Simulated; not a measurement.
Species: Pt23+. Configuration: [Kr] 4d10 4f9. Calculated with a radial shooting solver on a logarithmic mesh with Libxc functionals: scalar-relativistic Kohn-Sham, r2SCAN, spin-polarised, spherical densities, finite nucleus; open shells are filled with parallel spins first (spin-orbit coupling, left out, can overturn this in heavy ions); meta-GGA in the generalised Kohn-Sham scheme; Fermi nuclear charge, rms radius 5.427 fm.

Unscreened Slater integrals over Kohn-Sham orbitals (cm^-1). They are taken over the spin-up orbitals.

| integral | value |
|---|---|
| F0(4f,4f) | 449630 |
| F2(4f,4f) | 232910 |
| F4(4f,4f) | 150650 |
| F6(4f,4f) | 109780 |
| F0(4f,4d) | 444390 |
| F2(4f,4d) | 223000 |
| F4(4f,4d) | 145130 |
| G1(4f,4d) | 247160 |
| G3(4f,4d) | 164030 |
| G5(4f,4d) | 118610 |
| F0(4f,4p) | 451980 |
| F2(4f,4p) | 230170 |
| G2(4f,4p) | 195220 |
| G4(4f,4p) | 139300 |
| F0(4d,4d) | 444890 |
| F2(4d,4d) | 227830 |
| F4(4d,4d) | 154020 |
| F0(4d,4p) | 451820 |
| F2(4d,4p) | 233080 |
| G1(4d,4p) | 293710 |
| G3(4d,4p) | 186160 |
| F0(4p,4p) | 459910 |
| F2(4p,4p) | 241110 |

Derived for the open shells (J is the average intra-shell exchange parameter used in DFT+U). 4f: F4/F2 = 0.647, F6/F2 = 0.471, J = (286 F2 + 195 F4 + 250 F6)/6435 = 19180 cm^-1.

Cost: the run behind this needed 0.14 s (wall time) on one thread (processor not recorded).
